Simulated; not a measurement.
C2HCl2, SMILES ClC=[C]Cl, multiplicity 2.

The structure is a stationary point at B3LYP-D3(BJ)/def2-SVP. The isomer is the one that the SMILES or the coordinates give; other isomers of the formula were not compared.

Two levels are set side by side: PBE/def2-SVPD and ωB97X-V/def2-SVPD. Energy differences of separate SCF runs at the same geometry; the states with an electron removed or added have multiplicity 3 and 1. Differences are taken from unrounded values.

```tsv
quantity	PBE
vertical ionisation energy (eV)	9.55
vertical electron affinity (eV)	1.56
```

Question: These are the PBE values. What does ωB97X-V give? (The exact figures need the calculation; the answer reports its results.)

Answer: 
| quantity | ωB97X-V | PBE minus ωB97X-V |
|---|---|---|
| vertical ionisation energy (eV) | 9.90 | -0.35 |
| vertical electron affinity (eV) | 1.56 | 0.00 |
